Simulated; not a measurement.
One start relaxed at several levels (unnamed code in def2-TZVP; the program runs unrestricted): CrS, multiplicity 7.

```xyz
2

Cr     0.0137    -0.0372    -1.1219
S     -0.0137     0.0372     1.1219
```
Charge 0, spin multiplicity 7.

Bonds are judged by distance (1.2 times the sum of covalent radii, 1.32 for bridging hydrogen, 1.5 where pieces are held stiffly; atoms across a flat four-ring of two O, N, S or halogen bridges, and doubly bridged s-block atoms, are not joined).

The multiplicity alone is fixed; the levels may sit in different spatial states.

| level | first stationary point | lowering from it (kcal/mol) | final structure | point group | Cr–S bonds (Å) | lowest mode (cm⁻¹) | rough cost (core-s, shared machine) |
|---|---|---|---|---|---|---|---|
| PBE | minimum | 0.0 | same bonds | C∞v | 2.297 | 365 | 70 |
| r2SCAN | minimum | 0.0 | same bonds | C∞v | 2.299 | 370 | 100 |
| B3LYP (VWN5) | minimum | 0.0 | same bonds | C∞v | 2.327 | 354 | 60 |
| PBE0 | minimum | 0.0 | same bonds | C∞v | 2.311 | 363 | 50 |

PBE: At this level the state lies 23.6 kcal/mol above the end found at multiplicity 5, a state with doubts of its own.
PBE: At the end point <S²> = 12.03.
r2SCAN: At this level the state lies 18.1 kcal/mol above the end found at multiplicity 5, a state with doubts of its own.
r2SCAN: At the end point <S²> = 12.05.
B3LYP (VWN5): At this level the state lies 15.6 kcal/mol above the end found at multiplicity 5, a state with doubts of its own.
B3LYP (VWN5): At the end point <S²> = 12.02.
PBE0: At this level the state lies 13.7 kcal/mol above the end found at multiplicity 5, a state with doubts of its own.
PBE0: At the end point <S²> = 12.04.
